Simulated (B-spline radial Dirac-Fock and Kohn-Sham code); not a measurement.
## Core-level shifts of plutonium with charge state

Model: Dirac-Fock ΔSCF + Breit + QED. Program: a B-spline atomic structure program. Each ion is free and in its tabulated ground configuration. No correlation.

Reference: Pu⁷⁶⁺, [Ne] 3s2 3p6, with 1s 128583.3 eV, 2s 29695.3 eV. Shifts from it, in eV (a dash: the subshell is empty, belongs to an open shell averaged over j, or its hole state is left out as unreliable):

```
  ion  configuration       1s       2s
Pu⁷⁷⁺   [Ne] 3s2 3p5        ?        ?
Pu⁷⁸⁺   [Ne] 3s2 3p4   +552.1   +458.7
Pu⁷⁹⁺   [Ne] 3s2 3p3   +831.6   +690.4
Pu⁸⁰⁺   [Ne] 3s2 3p2  +1113.3   +923.6
Pu⁸¹⁺   [Ne] 3s2 3p1  +1397.4  +1158.4
Pu⁸²⁺       [Ne] 3s2  +1683.7  +1394.8
Pu⁸³⁺       [Ne] 3s1        –        –
Pu⁸⁴⁺   [He] 2s2 2p6  +2251.1  +1850.3
Pu⁸⁵⁺   [He] 2s2 2p5  +2924.6  +2276.0
```

Problem. Give the missing shifts for Pu⁷⁷⁺.

Solution. 1s +274.9, 2s +228.6 (eV).

Values without a named source are computed, but for edge energies of neutral atoms, which are taken from tables.
